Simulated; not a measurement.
Spin states of CoCl2 ([Cl][Co][Cl]). Each multiplicity (2, 4, 6) was relaxed separately from this start (or a copy with other small noise):

```xyz
3

Co    -0.0074    -0.0184     0.0155
Cl     1.3868     0.3500    -1.3025
Cl    -1.3795    -0.3316     1.2869
```

Charge 0. Energies are electronic, without zero-point terms. Only these multiplicities were tried. The multiplicity alone is fixed; the spatial state is the one that the search reached.

Results with B3LYP (VWN5)/def2-TZVP (unrestricted):

```tsv
state	ΔE (kcal/mol)	<S²>	point group	bonding	Hessian
doublet	22.7	1.76	D∞h	same bonds, linear	minimum
quartet	0.0	3.76	D∞h	same bonds, linear	minimum
sextet	89.2	8.76	C2v	same bonds, bent, 103°	minimum
```

- doublet: distances Co1–Cl2 2.094 Å, Co1–Cl3 2.094 Å; angles at Co1 180°.
- quartet: distances Co1–Cl2 2.101 Å, Co1–Cl3 2.101 Å; angles at Co1 180°.
- sextet: distances Co1–Cl2 2.158 Å, Co1–Cl3 2.158 Å; angles at Co1 103°.

doublet: This linear structure has bending modes that are not degenerate, as happens for one component of a Π or Δ state; one real determinant describes such a state only in part.
doublet: <S²> is 1.76 against 0.75 for a pure state, so the energy is that of a mixture of spin states.
